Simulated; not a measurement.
Ideal-gas functions of `B1OCSS1` at 600 K and 1 bar, from a frequency run at PBE0-D4/def2-TZVP.

Molar mass 105.98 g/mol, point group C1 (symmetry number 1), electronic degeneracy 1, moments of inertia 111.885, 118.96, 221.24 u Å². Harmonic wavenumbers (cm⁻¹, unscaled): 166, 314, 415, 513, 577, 729, 765, 818, 943, 965, 1105, 1217, 1248, 1386, 1491, 2691, 3056, 3136.

Use S(trans) = R[1.5 ln M + 2.5 ln T − 1.1517]; rotational temperatures θ = 24.2544 K / I; S(rot) = R[ln(√π/σ · √(T³/θAθBθC)) + 1.5]; for each mode x = 1.438777 ν̃/T, S = R[x/(eˣ − 1) − ln(1 − e⁻ˣ)] and H = RT x/(eˣ − 1); 1 cm⁻¹ = 0.0119627 kJ/mol; R = 8.31446 J/(mol·K).

By hand: the entropy, in J/(mol·K).

Translation 181.6. Rotation: θ = 0.2168, 0.2039, 0.1096 K, giving 119.2. Vibration, mode by mode: 16.03, 10.87, 8.69, 7.10, 6.25, 4.65, 4.35, 3.93, 3.10, 2.98, 2.28, 1.85, 1.74, 1.34, 1.09, 0.10, 0.05, 0.04, in all 76.4. Electronic 0.0. Sum 377.2 J/(mol·K).

By hand: H − E and G − E in kJ/mol, counted from the electronic energy.

Zero-point energy ½ × 21535 × 0.0119627 = 128.8; thermal vibration 26.8; translation, rotation and pV give 4 RT = 20.0. H − E = 175.6 kJ/mol, and G − E = 175.6 − 600 × 377.2/1000 = -50.7 kJ/mol.

Vibration gives 20 % of the entropy. The sum counts one conformer and one mirror image; others add a mixing term.

Wall times of runs on this molecule (8 atoms): PBE0-D4/def2-TZVP relaxation, 33 s; PBE0-D4/def2-TZVP vibrational analysis, 1.7 min. They ran on 2 threads of Intel Xeon 6975P-C. The hosts were shared, and the program was a development build.
